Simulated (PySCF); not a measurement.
C3H8N, charge -1, singlet, at a GFN2-xTB geometry (a state made from the parent by changing its charge) (in this run its highest filled SCF level lies above zero, so its values depend strongly on the basis, on diffuse functions most of all); CAMB3LYP/STO-3G (PySCF).

PySCF was given this input:
```python
from pyscf import gto, scf, dft

mol = gto.Mole()
mol.atom = '''
    C    -1.065142    0.874826    0.434757
    C    -0.056314   -0.086347   -0.356376
    C     1.367279    0.353451    0.033859
    N    -0.192816   -1.436814   -0.148502
    H    -0.878204    1.931796    0.219201
    H    -0.959255    0.705549    1.506426
    H    -2.091233    0.638633    0.150053
    H    -0.200068    0.300944   -1.469768
    H     1.523705    1.420902   -0.145040
    H     1.533793    0.139231    1.088265
    H     2.093211   -0.213615   -0.545657
    H    -1.147175   -1.717321   -0.437409
'''
mol.basis = 'sto-3g'
mol.charge = -1
mol.spin = 0
mol.verbose = 4
mol.build()

mf = dft.RKS(mol)
mf.xc = 'camb3lyp'
mf.kernel()
mf.analyze()
```

The log (banner, timings and long lists left out):

```
PySCF version 2.14.0

[INPUT] verbose = 4
[INPUT] num. atoms = 12
[INPUT] num. electrons = 34
[INPUT] charge = -1
[INPUT] spin (= nelec alpha-beta = 2S) = 0
[INPUT] symmetry False subgroup None
[INPUT] Mole.unit = angstrom
[INPUT] Symbol           X                Y                Z      unit          X                Y                Z       unit  Magmom
[INPUT]  1 C     -1.065142000000   0.874826000000   0.434757000000 AA   -2.012826663771   1.653181546649   0.821571660738 Bohr   0.0
[INPUT]  2 C     -0.056314000000  -0.086347000000  -0.356376000000 AA   -0.106418036979  -0.163172181678  -0.673453037368 Bohr   0.0
[INPUT]  3 C      1.367279000000   0.353451000000   0.033859000000 AA    2.583782845869   0.667925588454   0.063984236852 Bohr   0.0
[INPUT]  4 N     -0.192816000000  -1.436814000000  -0.148502000000 AA   -0.364369432434  -2.715184951941  -0.280628108950 Bohr   0.0
[INPUT]  5 H     -0.878204000000   1.931796000000   0.219201000000 AA   -1.659565041498   3.650565368530   0.414229856231 Bohr   0.0
[INPUT]  6 H     -0.959255000000   0.705549000000   1.506426000000 AA   -1.812729233620   1.333294377461   2.846732566924 Bohr   0.0
[INPUT]  7 H     -2.091233000000   0.638633000000   0.150053000000 AA   -3.951857632653   1.206841464109   0.283559074169 Bohr   0.0
[INPUT]  8 H     -0.200068000000   0.300944000000  -1.469768000000 AA   -0.378073726289   0.568701738831  -2.777458986650 Bohr   0.0
[INPUT]  9 H      1.523705000000   1.420902000000  -0.145040000000 AA    2.879385144630   2.685115629847  -0.274085877107 Bohr   0.0
[INPUT] 10 H      1.533793000000   0.139231000000   1.088265000000 AA    2.898448701775   0.263108458049   2.056522800950 Bohr   0.0
[INPUT] 11 H      2.093211000000  -0.213615000000  -0.545657000000 AA    3.955595510927  -0.403673846099  -1.031142287952 Bohr   0.0
[INPUT] 12 H     -1.147175000000  -1.717321000000  -0.437409000000 AA   -2.167846566948  -3.245266357964  -0.826583214420 Bohr   0.0

nuclear repulsion = 126.468010538997
number of shells = 20
number of NR pGTOs = 84
number of NR cGTOs = 28
basis = sto-3g
ecp = {}

******** <class 'pyscf.dft.rks.RKS'> ********
method = RKS
initial guess = minao
damping factor = 0
level_shift factor = 0
DIIS = <class 'pyscf.scf.diis.CDIIS'>
diis_start_cycle = 1
diis_space = 8
diis_damp = 0
SCF conv_tol = 1e-09
SCF conv_tol_grad = None
SCF max_cycles = 50
direct_scf = True
direct_scf_tol = 1e-13
XC library pyscf.dft.libxc version 7.1.2
    S. Lehtola, C. Steigemann, M. J. T. Oliveira, and M. A. L. Marques,  SoftwareX 7, 1–5 (2018)
XC functionals = camb3lyp
    T. Yanai, D. P. Tew, and N. C. Handy,  Chem. Phys. Lett. 393, 51 (2004)
radial grids:
    Treutler-Ahlrichs [JCP 102, 346 (1995); DOI:10.1063/1.469408] (M4) radial grids

becke partition: Becke, JCP 88, 2547 (1988); DOI:10.1063/1.454033
pruning grids: <function nwchem_prune>
grids dens level: 3
symmetrized grids: False
atomic radii adjust function: <function treutler_atomic_radii_adjust>
small_rho_cutoff = 0
Set gradient conv threshold to 3.16228e-05
Initial guess from minao.
tot grids = 134720
init E= -171.740205526723
  HOMO = -0.180494534665804  LUMO = 0.313245362701603  gap/eV = 13.43535
cycle= 1 E= -171.2567185426  delta_E= 0.483  |g|= 0.597  |ddm|= 4.11
  HOMO = 0.421725949161756  LUMO = 0.681404038599212  gap/eV = 7.06620
cycle= 2 E= -171.316231418884  delta_E= -0.0595  |g|= 0.48  |ddm|=  1.8
  HOMO = 0.246790242455252  LUMO = 0.693987396833972  gap/eV = 12.16885
cycle= 3 E= -171.38970687175  delta_E= -0.0735  |g|= 0.0727  |ddm|= 0.88
  HOMO = 0.23377749638627  LUMO = 0.677937225759841  gap/eV = 12.08620
cycle= 4 E= -171.391284674445  delta_E= -0.00158  |g|= 0.0123  |ddm|= 0.112
  HOMO = 0.234212629219557  LUMO = 0.679694108412401  gap/eV = 12.12217
cycle= 5 E= -171.391345456367  delta_E= -6.08e-05  |g|= 0.0013  |ddm|= 0.0223
  HOMO = 0.234573133546263  LUMO = 0.679924042089392  gap/eV = 12.11862
cycle= 6 E= -171.391346685852  delta_E= -1.23e-06  |g|= 0.000282  |ddm|= 0.00441
  HOMO = 0.234655334301483  LUMO = 0.679890188865364  gap/eV = 12.11546
cycle= 7 E= -171.39134673661  delta_E= -5.08e-08  |g|= 0.0001  |ddm|= 0.000982
  HOMO = 0.234674440509005  LUMO = 0.679889489912596  gap/eV = 12.11492
cycle= 8 E= -171.391346740359  delta_E= -3.75e-09  |g|= 1.65e-05  |ddm|= 0.000202
  HOMO = 0.234668799967844  LUMO = 0.679890314870811  gap/eV = 12.11509
cycle= 9 E= -171.391346740497  delta_E= -1.38e-10  |g|= 1.85e-06  |ddm|= 4.21e-05
  HOMO = 0.234668788421746  LUMO = 0.679890337607772  gap/eV = 12.11510
Extra cycle  E= -171.3913467405  delta_E= -3.35e-12  |g|= 6.55e-07  |ddm|= 7.58e-06
converged SCF energy = -171.3913467405
**** SCF Summaries ****
Total Energy =                        -171.391346740500239
Nuclear Repulsion Energy =             126.468010538997362
One-electron Energy =                 -491.268310646305054
Two-electron Energy =                  193.408953366807452
Two-electron Coulomb Energy =          220.017856810177506
DFT Exchange-Correlation Energy =      -26.608903443370060
HOMO-LUMO gap [eV] =                    12.115095439323365
**** MO energy ****
MO #1   energy= -13.6134028191136  occ= 2
MO #2   energy= -9.84160453307205  occ= 2
MO #3   energy= -9.81757984106354  occ= 2
MO #4   energy= -9.81408889225886  occ= 2
MO #5   energy= -0.594415010193328 occ= 2
MO #6   energy= -0.503810264358599 occ= 2
MO #7   energy= -0.470928218807626 occ= 2
MO #8   energy= -0.314871775434773 occ= 2
MO #9   energy= -0.249796333438507 occ= 2
MO #10  energy= -0.232210037973266 occ= 2
MO #11  energy= -0.208674254996112 occ= 2
MO #12  energy= -0.200703674371604 occ= 2
MO #13  energy= -0.125132267098922 occ= 2
MO #14  energy= -0.0973735546711785 occ= 2
MO #15  energy= -0.0618939975587043 occ= 2
MO #16  energy= 0.164018204194767  occ= 2
MO #17  energy= 0.234668788421746  occ= 2
MO #18  energy= 0.679890337607772  occ= 0
MO #19  energy= 0.685278133638159  occ= 0
MO #20  energy= 0.70895301269315   occ= 0
MO #21  energy= 0.74230987879939   occ= 0
MO #22  energy= 0.75702058505716   occ= 0
MO #23  energy= 0.777753589842717  occ= 0
MO #24  energy= 0.787462462801075  occ= 0
MO #25  energy= 0.799767078058613  occ= 0
 ** Mulliken pop on meta-lowdin orthogonal AOs  **
 ** Mulliken pop  **
pop of  0 C 1s            1.99958
pop of  0 C 2s            1.05336
pop of  0 C 2px           1.06446
pop of  0 C 2py           1.02596
pop of  0 C 2pz           1.04643
pop of  1 C 1s            1.99963
pop of  1 C 2s            1.04337
pop of  1 C 2px           0.91902
pop of  1 C 2py           0.99619
pop of  1 C 2pz           0.97513
pop of  2 C 1s            1.99957
pop of  2 C 2s            1.02904
pop of  2 C 2px           1.08085
pop of  2 C 2py           1.00708
pop of  2 C 2pz           1.03598
pop of  3 N 1s            1.99981
pop of  3 N 2s            1.56398
pop of  3 N 2px           1.22098
pop of  3 N 2py           1.10999
pop of  3 N 2pz           1.73377
pop of  4 H 1s            1.00710
pop of  5 H 1s            0.99282
pop of  6 H 1s            0.99554
pop of  7 H 1s            1.10410
pop of  8 H 1s            0.99799
pop of  9 H 1s            0.98021
pop of  10 H 1s           0.97950
pop of  11 H 1s           1.03855
 ** Mulliken atomic charges  **
charge of    0C =     -0.18980
charge of    1C =      0.06665
charge of    2C =     -0.15253
charge of    3N =     -0.62853
charge of    4H =     -0.00710
charge of    5H =      0.00718
charge of    6H =      0.00446
charge of    7H =     -0.10410
charge of    8H =      0.00201
charge of    9H =      0.01979
charge of   10H =      0.02050
charge of   11H =     -0.03855

WARN: System has nonzero charge -1; the dipole moment is origin-dependent.
Location of origin: [0. 0. 0.]

Dipole moment(X, Y, Z, Debye):  0.34861,  4.18045,  0.60034
```
